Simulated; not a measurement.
Basis sets compared for ReCp(CO)2(NHMe2) (C9H12NO2Re). Charge 0, multiplicity 1. Geometry PBE-D4/def2-SVP. The program on 4 threads of AMD EPYC 7R43 on a shared host; times are rough, and most runs start from earlier orbitals.

```xyz
25

Re   -0.106    0.259    0.675
C     2.091   -0.605    0.581
C     1.282   -1.511    1.340
C     0.765   -0.774    2.475
C     1.292    0.564    2.417
C     2.136    0.662    1.243
H     2.622   -0.851   -0.350
H     1.105   -2.570    1.118
H     0.143   -1.185    3.279
H     1.140    1.349    3.167
H     2.715    1.539    0.932
C    -0.817    2.015    0.804
O    -1.192    3.122    0.974
C    -1.841   -0.470    0.941
O    -2.881   -0.972    1.188
N    -0.380    0.207   -1.549
C    -1.563    0.932   -2.065
C    -0.341   -1.171   -2.085
H     0.452    0.703   -1.902
H    -1.519    1.988   -1.743
H    -2.475    0.480   -1.633
H    -1.617    0.877   -3.176
H    -0.383   -1.178   -3.198
H     0.581   -1.678   -1.748
H    -1.207   -1.732   -1.685
```

In the def2 sets Re takes a core potential; there is no spin–orbit coupling.

Binding counts from free atoms (Re sextet, C triplet, H doublet, O triplet, N quartet) in the same basis, without a counterpoise term.

```tsv
level	functions	energy (Eh)	HOMO (eV)	LUMO (eV)	binding per atom (eV)	wall time
PBE-D4/def2-SVP	260	-632.7717	-4.39	-1.11	4.93	8 s
PBE0-D4/def2-SVP	260	-632.7331	-5.42	-0.21	4.78	14 s
```

Estimate the rows for PBE-D4/def2-TZVP (with forces), PBE0-D4/def2-TZVP (with forces).


```tsv
level	functions	energy (Eh)	HOMO (eV)	LUMO (eV)	binding per atom (eV)	wall time
PBE-D4/def2-TZVP (with forces)	484	-633.4033	-4.47	-1.29	4.88	23 s
PBE0-D4/def2-TZVP (with forces)	484	-633.3615	-5.44	-0.36	4.74	52 s
```
